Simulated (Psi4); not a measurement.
CH$_{4}$O$_{2}$Pb, singlet, at a GFN2-xTB geometry (such geometries of metal compounds can be far from the true shape) (core potentials on Pb).

Input for Psi4:
```
memory 2 GB

molecule mol {
0 1
  Pb   -0.076826    0.076748    0.446996
  O    -1.543860    1.192471   -0.584021
  H    -1.685593    1.268406   -1.522554
  O     1.067514   -0.875353   -1.011861
  C     1.287107   -1.098679   -2.360085
  H     0.596536   -0.529632   -2.995466
  H     2.313565   -0.811280   -2.622081
  H     1.163308   -2.165731   -2.586013
}

set basis def2-svpd
set reference rks

energy('cam-b3lyp')
print_variables()
```

**Question.** Estimate the nuclear repulsion energy that CAM-B3LYP/def2-SVPD (Psi4) returns for this input.

**Answer.** 183.2586 Eh

**Question.** Predict the dipole moment from CAM-B3LYP/def2-SVPD.

**Answer.** 1.31 D

**Question.** What is the computed number of basis functions (CAM-B3LYP/def2-SVPD)?

**Answer.** 130

**Question.** Give the total energy at the level CAM-B3LYP/def2-SVPD.

**Answer.** -383.6194 Eh
